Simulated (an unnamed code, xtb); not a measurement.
Energy difference R1 + 3 R2 → P1 + 3 P2, each structure at its B3LYP-D3(BJ)/def2-TZVP stationary point, reached from a drawn start (curvature not checked).
P1, B3H5O4 (SMILES B1OBOBO1.O) (charge 0, multiplicity 1):
```xyz
12

B      1.029    -0.072    -0.563
H      2.213    -0.107    -0.483
O      0.386     1.133    -0.763
B     -0.980     1.173    -0.871
H     -1.540     2.213    -0.996
O     -1.703     0.002    -0.847
B     -1.060    -1.208    -0.722
H     -1.689    -2.215    -0.718
O      0.306    -1.246    -0.613
O      0.717     0.101     1.944
H      1.185     0.880     2.263
H      1.138    -0.655     2.369
```
R1, B3H8N3O (SMILES B1NBNBN1.O) (charge 0, multiplicity 1):
```json
[
 {"atom": "B", "x (Å)": "1.2041", "y (Å)": "-0.1010", "z (Å)": "-1.0878"},
 {"atom": "H", "x (Å)": "2.3093", "y (Å)": "-0.1235", "z (Å)": "-1.5319"},
 {"atom": "N", "x (Å)": "0.5714", "y (Å)": "1.1304", "z (Å)": "-0.7282"},
 {"atom": "H", "x (Å)": "1.0711", "y (Å)": "1.9908", "z (Å)": "-0.8851"},
 {"atom": "B", "x (Å)": "-0.7621", "y (Å)": "1.2025", "z (Å)": "-0.2202"},
 {"atom": "H", "x (Å)": "-1.2790", "y (Å)": "2.2447", "z (Å)": "0.0316"},
 {"atom": "N", "x (Å)": "-1.4399", "y (Å)": "-0.0392", "z (Å)": "-0.0126"},
 {"atom": "H", "x (Å)": "-2.3839", "y (Å)": "-0.0165", "z (Å)": "0.3382"},
 {"atom": "B", "x (Å)": "-0.8695", "y (Å)": "-1.3064", "z (Å)": "-0.3541"},
 {"atom": "H", "x (Å)": "-1.4733", "y (Å)": "-2.3207", "z (Å)": "-0.1954"},
 {"atom": "N", "x (Å)": "0.4546", "y (Å)": "-1.2975", "z (Å)": "-0.8839"},
 {"atom": "H", "x (Å)": "0.8824", "y (Å)": "-2.1778", "z (Å)": "-1.1206"},
 {"atom": "O", "x (Å)": "0.6768", "y (Å)": "0.2567", "z (Å)": "2.5991"},
 {"atom": "H", "x (Å)": "1.1746", "y (Å)": "0.6202", "z (Å)": "1.8583"},
 {"atom": "H", "x (Å)": "-0.1371", "y (Å)": "-0.0628", "z (Å)": "2.1926"}
]
```
R2, H2O (SMILES O) (charge 0, multiplicity 1):
```xyz
3

O      0.00000     0.00000     0.38961
H      0.00000     0.76499    -0.19486
H      0.00000    -0.76499    -0.19486
```
P2: NH3 (SMILES N), charge 0, multiplicity 1.

P less R. No zero-point or thermal terms. One arrangement of each flexible species, with no search for the lowest. No counterpoise correction.

Cores are frozen in the correlated methods.

Run with the unnamed code (Gaussian orbitals); xtb for the GFN methods. Each number belongs to the level named beside it.

Problem. One of these levels gives -1.305 eV for the reaction energy. Name it.
A. BLYP/def2-TZVPPD
B. MP2/aug-cc-pVDZ
C. GFN2-xTB

Solution. C, GFN2-xTB. The others give -0.902 (BLYP/def2-TZVPPD), -0.355 (MP2/aug-cc-pVDZ)

The unnamed code is an electronic-structure program.
